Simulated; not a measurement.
Bh4+, 103 electrons, occupied as [Rn] 5f14 6d3.

Calculated with a radial shooting solver on a logarithmic mesh with Libxc functionals: scalar-relativistic Kohn-Sham, SCAN, spin-polarised, spherical densities, finite nucleus; open shells are filled with parallel spins first (spin-orbit coupling, left out, can overturn this in heavy ions); meta-GGA in the generalised Kohn-Sham scheme; Fermi nuclear charge, rms radius 5.97 fm (estimated from 0.836 A^(1/3) + 0.57 fm).

Energy parts (hartree):
part                        energy
total                  -41482.6831
kinetic                 52912.6905
electron-nucleus      -108612.8841
Hartree                 14842.6236
exchange-correlation     -625.1129

Orbitals (lengths in bohr, moments of r in powers of bohr; r(max) is where P^2 peaks):
| orbital | occ. | eigenvalue (hartree) | <r> | r(max) | <1/r> |
|---|---|---|---|---|---|
| 1s up | 1 | -6250.044 | 0.01069 | 0.005937 | 166.9 |
| 1s down | 1 | -6250.044 | 0.01069 | 0.005937 | 166.9 |
| 2s up | 1 | -1247.129 | 0.04481 | 0.03745 | 39.45 |
| 2s down | 1 | -1247.126 | 0.04481 | 0.03745 | 39.45 |
| 2p up | 3 | -966.6946 | 0.04411 | 0.03388 | 29.47 |
| 2p down | 3 | -966.6921 | 0.04411 | 0.03388 | 29.47 |
| 3s up | 1 | -331.5183 | 0.1164 | 0.1076 | 14.22 |
| 3s down | 1 | -331.5174 | 0.1164 | 0.1076 | 14.22 |
| 3p up | 3 | -255.9512 | 0.1246 | 0.1146 | 11.51 |
| 3p down | 3 | -255.9501 | 0.1246 | 0.1146 | 11.51 |
| 3d up | 5 | -205.3284 | 0.1146 | 0.09472 | 10.43 |
| 3d down | 5 | -205.3262 | 0.1146 | 0.09472 | 10.43 |
| 4s up | 1 | -93.46769 | 0.2489 | 0.2386 | 6.223 |
| 4s down | 1 | -93.46396 | 0.2489 | 0.2386 | 6.223 |
| 4p up | 3 | -68.91814 | 0.2754 | 0.2628 | 5.198 |
| 4p down | 3 | -68.91545 | 0.2754 | 0.2629 | 5.198 |
| 4d up | 5 | -49.54121 | 0.2846 | 0.2655 | 4.664 |
| 4d down | 5 | -49.53786 | 0.2845 | 0.2655 | 4.664 |
| 4f up | 7 | -30.91175 | 0.2721 | 0.2253 | 4.311 |
| 4f down | 7 | -30.90827 | 0.2721 | 0.2253 | 4.312 |
| 5s up | 1 | -24.11269 | 0.4975 | 0.4793 | 2.912 |
| 5s down | 1 | -24.10118 | 0.4976 | 0.4792 | 2.912 |
| 5p up | 3 | -16.10361 | 0.5690 | 0.5435 | 2.431 |
| 5p down | 3 | -16.09570 | 0.5691 | 0.5436 | 2.431 |
| 5d up | 5 | -9.20342 | 0.6475 | 0.5995 | 2.067 |
| 5d down | 5 | -9.19706 | 0.6472 | 0.5997 | 2.067 |
| 5f up | 7 | -2.88828 | 0.8279 | 0.6842 | 1.579 |
| 5f down | 7 | -2.87088 | 0.8225 | 0.6836 | 1.586 |
| 6s up | 1 | -5.11050 | 1.057 | 0.9791 | 1.272 |
| 6s down | 1 | -5.06968 | 1.052 | 0.9774 | 1.280 |
| 6p up | 3 | -3.15404 | 1.320 | 1.189 | 0.9804 |
| 6p down | 3 | -3.08769 | 1.309 | 1.183 | 0.9891 |
| 6d up | 3 | -1.60120 | 1.807 | 1.570 | 0.6955 |

The highest occupied level is 6d up at -43.571 eV. The density falls to 0.001 e/bohr^3 at r = 3.38 bohr.

Empty levels of this run are not shown, since the potential may be unsettled where no density lies.

Cost: the calculation behind this took 0.41 s of wall time on one thread (processor not recorded).
